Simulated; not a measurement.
Total energies of Cu(CO)(vinyl) (C3H3CuO) from the program at PBE0-D4/def2-TZVP, gas phase (1 Eh = 27.2114 eV = 2625.5 kJ/mol). The reference geometry is relaxed at r2SCAN-D4/def2-SVP.

| state | geometry | energy (Eh) |
| --- | --- | --- |
| charge 0 singlet | reference | -1831.44906 |
| charge 1 doublet | reference | -1831.12881 |
| charge 0 triplet | relaxed at r2SCAN-D4/def2-SVP | -1831.37251 |
| free Cu atom (doublet) | – | -1640.24417 |
| free C atom (triplet) | – | -37.80537 |
| free O atom (triplet) | – | -75.01860 |
| free H atom (doublet) | – | -0.50104 |

(1) Work out the vertical ionisation energy to the doublet.

(2) Which of the charge 0 states is lowest, and how far above it are the others?

(3) What is the binding energy per atom against free atoms?

(1) E(charge 1 doublet) − E(charge 0 singlet) = -1831.12881 − (-1831.44906) = 0.32025 Eh = 8.71 eV. For comparison, −ε of the highest occupied level is 6.75 eV at this level, 1.96 eV less.

(2) The singlet. triplet: -1831.37251 − (-1831.44906) = 0.07655 Eh = 201.0 kJ/mol. The triplet differs in its bonds from the reference.

(3) Atoms: 1 × (-1640.24417) + 3 × (-37.80537) + 1 × (-75.01860) + 3 × (-0.50104) = -1830.18200 Eh. Binding: -1830.18200 − (-1831.44906) = 1.26706 Eh = 34.48 eV, or 4.31 eV for each of 8 atoms (no zero-point energy, no counterpoise term).

Cost: 3 timed runs behind this (PBE0-D4/def2-TZVP single point; inputs of 8 atoms) needed 2.3 to 10 s of wall time each, on 4 threads of Arm Neoverse V2. Launch command: `dft run in.yaml --threads 4 --pin off --events-out ev --progress --plain --max-ram 3916MiB`. The hosts were shared, and the program was a development build.
